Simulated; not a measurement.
Cartesian coordinates in Å:
```
B -0.510 0.623 -1.016
C 0.309 0.858 0.263
C 0.768 -0.371 0.671
Al -0.732 -1.260 -0.186
H -0.566 1.352 -1.958
H 0.666 1.801 0.684
H 1.647 -0.471 1.306
H -1.582 -2.534 0.234
```

The species carries charge 0 and has multiplicity 1.

(1) List the B3LYP/def2-TZVPP orbital energies in eV (the Gaussian-basis code of the program). (An estimate is asked.)

Results:

(1) Computed: Occupied: -1523.96, -277.14, -277.06, -183.32, -111.97, -72.71, -72.54, -72.49, -21.19, -15.40, -13.78, -11.99, -10.35, -9.34, -8.50, -7.58, -6.56. Lowest empty: -1.92, -1.33, 0.10, 0.67, 0.84, 1.58, 2.12, 2.49.

B3LYP here is the variant with VWN-RPA as its local correlation; programs differ in this.
